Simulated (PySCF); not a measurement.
C2H5O, doublet, at a GFN2-xTB geometry.

The PySCF input:
```python
from pyscf import gto, scf, dft

mol = gto.Mole()
mol.atom = '''
    C     0.03125258    1.18191608   -0.33854728
    O     0.24457802    0.10933479    0.47247031
    C    -0.15594763   -1.13288175   -0.04057529
    H     0.25141382    2.12178844    0.12572380
    H    -0.68830879    1.10700708   -1.13482660
    H     0.02617298   -1.87049463    0.73935228
    H    -1.22049242   -1.13034851   -0.30195112
    H     0.42276052   -1.39683663   -0.93332548
'''
mol.basis = '6-31g'
mol.spin = 1
mol.verbose = 4
mol.build()

mf = dft.UKS(mol)
mf.xc = 'm062x'
mf.kernel()
mf.analyze()
```

**Question.** What does this run give for the total energy, number of basis functions, nuclear repulsion energy, dipole moment?

**Answer.** 
| Property | Value |
|---|---|
| total energy | -154.2296 Eh |
| number of basis functions | 37 |
| nuclear repulsion energy | 77.5474 Eh |
| dipole moment | 1.71 D |

These values belong to the state on which the SCF converged, which isn't shown to be the lowest.
